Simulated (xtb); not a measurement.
H2Ga (SMILES [GaH2+]), charge +1, singlet, from a rough starting geometry (GFN-xTB shapes and energies of metal compounds can be far from the true ones).

The xtb input:
```
$ xtb mol.xyz --gfn 2 --chrg 1 --opt vtight --json

# file mol.xyz
3

Ga     0.01703654     0.04813127     0.00980337
H      0.29988821    -1.52351580     0.16787106
H     -0.30364972     1.58567747    -0.14131951
```

Task: What does this run give for the HOMO-LUMO gap, total energy at the end of the optimisation?

Result: 
| Item | Value |
|---|---|
| HOMO-LUMO gap | 3.19 eV |
| total energy at the end of the optimisation | -1.6936 Eh |
